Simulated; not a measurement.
Initial-state core-level shifts of the radium ion Ra+ when its valence configuration changes from [Rn] 7s1. Method: Dirac Kohn-Sham, PBEsol, spin-unpolarised, spherical densities, finite nucleus; open shells fill j = l - 1/2 first; Fermi nuclear charge, rms radius 5.7211 fm; computed with a radial shooting solver on a logarithmic mesh with Libxc functionals. Shifts are changes of the shell-averaged eigenvalues in eV (positive: less bound); the change of the density at the nucleus, which sets a Mossbauer isomer shift, is in e/bohr^3, on a base of 4.428e+06.

| valence | 1s | 4p | 4d | 6s | density at nucleus |
|---|---|---|---|---|---|
| 6d1 | +1.123 | +1.166 | +1.167 | +1.157 | -114.3 |
| 7p1 | -1.013 | -1.019 | -1.018 | -0.993 | -97.4 |
| 6d0.5 7s0.5 | +0.577 | +0.599 | +0.600 | +0.591 | -58.6 |
| 5f1 | +0.689 | +0.885 | +0.887 | +0.529 | -124.5 |
| 5f0.5 7s0.5 | +0.654 | +0.768 | +0.769 | +0.543 | -66.1 |

Time and hardware: 6 timed runs behind this needed 0.16 to 0.21 s of wall time each (median 0.17 s), on one thread (processor not recorded).
